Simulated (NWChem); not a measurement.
CH₃FO₃Si; SMILES O=C[Si](O)(O)F

```xyz
9

O     -0.0376    -2.2961    -0.0364
C     -0.5392    -1.3375    -0.6063
Si    -0.0013     0.3943     0.0040
O      0.5987     1.2982    -1.2291
O      1.1223     0.1057     1.1650
F     -1.2865     1.1387     0.6151
H     -1.2629    -1.5092    -1.4342
H      1.4366     1.7524    -1.0590
H      1.1901    -0.8489     1.3441
```
Atoms are numbered in this order, from 1.

Computed with NWChem. Medium grid unless said otherwise, to which SCAN and Minnesota functionals are sensitive. Structure relaxed at the B3LYP/6-31G* (spherical d) level. Hybrids' shares of exact exchange are those that their runs print; pure functionals count as 0. The functionals differ in more than this share.

| row | share of exact exchange | highest occupied level (eV) |
|---|---|---|
| PBE/def2-TZVP | 0.00 | -6.14 |
| r2SCAN/def2-TZVP | 0.00 | -6.43 |
| TPSSh/def2-TZVP | 0.10 | -6.87 |
| B3LYP/def2-TZVP | 0.20 | -7.51 |
| PW6B95/def2-TZVP | 0.28 | withheld |

**Question.** Fit a straight line of the last column on the one before it, predict the withheld value, and compare with the run.

**Answer.** 
1. Means of the 4 shown rows: x = 0.075, y = -6.738. Slope Σ(x − x̄)(y − ȳ)/Σ(x − x̄)² = -0.1678/0.02750 = -6.100; intercept -6.280.
2. The shown rows scatter about the line by 0.103 (root mean square); the largest residual is -0.15, at r2SCAN/def2-TZVP.
3. At x = 0.28 (PW6B95/def2-TZVP; beyond the shown range) the line gives -7.99.
4. The run gives -7.88, +0.11 from the line, 1.1 times the scatter.
